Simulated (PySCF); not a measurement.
Electron affinity of Fr by level of theory

Fr⁻ [Rn] 7s2 (1S) → Fr [Rn] 7s1 (2S), as a difference of total energies. Computed with PySCF 2.14 in aug-cc-pwCVTZ-X2C with one added diffuse shell each of s, p, d, f type (13s12p10d6f, 141 functions), with scalar relativity by spin-free X2C-1e. The calculations carry no spin-orbit coupling.

```tsv
method	electron affinity (eV)
UHF	-0.058
r2SCAN0	0.392
B3LYP	0.530
```

A negative affinity means that the anion lies above the atom at that level of theory.

In the anion the highest occupied orbital energy is positive at r2SCAN0, B3LYP, a self-interaction effect; the basis confines that electron, and the energy difference can still be sensible.
